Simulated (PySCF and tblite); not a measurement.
Results of a calculation; reference values are marked as such.
System: C7H9N, numbered as in [CH:1]#[C:2][C:3]1=[CH:4][CH2:5][NH:6][CH2:7][CH2:8]1.

Geometries: GFN2-xTB; energies: B3LYP/pcSseg-1 + D3(BJ), IEF-PCM dimethylsulfoxide; zero-point and thermal terms from GFN2-xTB harmonic modes (soft modes blended into free rotors). Rates follow Eyring's equation with the number of equivalent paths and no tunnelling. Programs: tblite and PySCF.

Problem. What barrier does the pyramidal inversion at N6 meet, and how fast is it at 298 K?

Solution. The electronic barrier is 5.9 kcal/mol and ΔG‡(298 K) 4.5 kcal/mol, over a C1 saddle with an imaginary mode of 653i cm⁻¹ (GFN2-xTB). With 1 equivalent path, k is 3.1×10⁹ s⁻¹, a mean lifetime of the start of 330 ps against this motion. The end lies 0.0 kcal/mol above the start in free energy.

The calculation behind this (17 atoms in its input) took 3.6 min of wall time on one thread of AMD EPYC, with a peak memory of 1 GiB. The host was shared with other jobs, which can slow a run.
